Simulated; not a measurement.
Results of a calculation; reference values are marked as such.
Cu3+, 26 electrons, occupied as [Ar] 3d8. Level of theory: Dirac Kohn-Sham, RPBE, spin-unpolarised, spherical densities, finite nucleus; open shells fill j = l - 1/2 first; Fermi nuclear charge, rms radius 3.8823 fm (a radial shooting solver on a logarithmic mesh with Libxc functionals).

Radial electron density D(r) = 4 pi r^2 rho(r):

r (bohr),D(r) (e/bohr)
0.005701,5.372
0.006428,6.511
0.007247,7.851
0.008171,9.409
0.009213,11.20
0.01039,13.23
0.01171,15.50
0.01321,17.97
0.01489,20.63
0.01679,23.38
0.01893,26.15
0.02134,28.82
0.02406,31.22
0.02713,33.21
0.03035,34.56
0.03421,35.34
0.03858,35.34
0.04349,34.60
0.04904,33.24
0.05529,31.51
0.06234,29.79
0.07029,28.51
0.07925,28.08
0.08936,28.79
0.1007,30.67
0.1136,33.44
0.1281,36.51
0.1444,39.06
0.1628,40.23
0.1836,39.41
0.2053,36.72
0.2315,32.18
0.261,26.87
0.2943,22.03
0.3318,18.73
0.3741,17.55
0.4218,18.29
0.4756,20.09
0.5363,21.77
0.6046,22.34
0.6817,21.30
0.7686,18.77
0.8667,15.29
0.9771,11.55
1.102,8.129
1.242,5.353
1.389,3.428
1.567,2.011
1.766,1.116
1.991,0.5840
2.245,0.2851
2.532,0.1267
2.854,0.04982
3.218,0.01690

D(r) has 3 maxima, at r = 0.0365, 0.165, 0.595 bohr, and minima at 0.0786, 0.377 bohr, inside which lie 2.12, 10.84 electrons.

The calculation behind this needed 0.11 s on one thread of Arm Neoverse N1. The host was shared, so the time is rough.
